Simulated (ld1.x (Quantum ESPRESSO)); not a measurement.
How hard is this vanadium TM potential?

vanadium (V), norm-conserving Troullier–Martins (Kleinman–Bylander form), made with ld1.x (Quantum ESPRESSO) 7.5 (PBEsol, scalar-relativistic). Core [Ar], reference 3d3 4s2 4p0. Waves: 4s (bound): rc 2.40 bohr; 4p (bound, empty): rc 2.60 bohr; 3d (bound): rc 1.60 bohr. Local part: the d channel. Core correction: none.

The pseudo-atom Hamiltonian at the reference potential is diagonalised in spherical Bessel functions j_l(qr) that vanish at 20 bohr, with q² up to the cutoff. All-electron valence levels (Ry): 4s -0.3466, 4p -0.1048, 3d -0.3810.

**Question.** How do the lowest levels (Ry) of each channel move with the cutoff, and are there ghosts?

**Answer.**

```csv
cutoff (Ry),s #1,s #2,s #3,p #1,p #2,p #3,d #1,f #1,f #2,Σ f·Δε (mRy)
8,-4.2982,-0.3439,0.0048,-0.1047,0.0452,0.1634,0.0457,0.1074,0.2283,1285.6
12,-7.6604,-0.3456,0.0048,-0.1049,0.0452,0.1627,0.0438,0.1074,0.2283,1276.5
18,-10.5093,-0.3465,0.0047,-1.5570,-0.1047,0.0452,0.0392,0.1074,0.2283,1260.9
21,-11.2294,-0.3465,0.0047,-2.2118,-0.1047,0.0452,0.0351,0.1074,0.2283,1248.5
30,-12.3505,-0.3466,0.0047,-3.6537,-0.1047,0.0452,-0.0050,0.1074,0.2283,1128.0
40,-12.9524,-0.3466,0.0047,-4.3752,-0.1047,0.0452,-0.1666,0.1074,0.2283,643.3
50,-13.1237,-0.3466,0.0047,-4.7446,-0.1047,0.0451,-0.2955,0.1074,0.2283,256.5
60,-13.1587,-0.3466,0.0047,-4.8644,-0.1047,0.0451,-0.3508,0.1074,0.2283,90.7
70,-13.1639,-0.3466,0.0047,-4.9062,-0.1047,0.0451,-0.3732,0.1074,0.2283,23.4
90,-13.1645,-0.3466,0.0047,-4.9180,-0.1047,0.0451,-0.3807,0.1074,0.2283,0.9
110,-13.1660,-0.3466,0.0047,-4.9183,-0.1047,0.0451,-0.3809,0.1074,0.2283,0.4
400,-13.1669,-0.3466,0.0047,-4.9192,-0.1047,0.0451,-0.3810,0.1074,0.2283,0.0
```

Result: ghost states, extra bound levels that the all-electron valence spectrum of the same l lacks: s at -179.1 eV, p at -66.9 eV (a true bound ghost makes a file unfit for plane-wave use); 10 mRy is reached at 80 Ry and 1 mRy at 90 Ry.

The run behind this took 4 s (wall time) on one thread (processor not recorded).
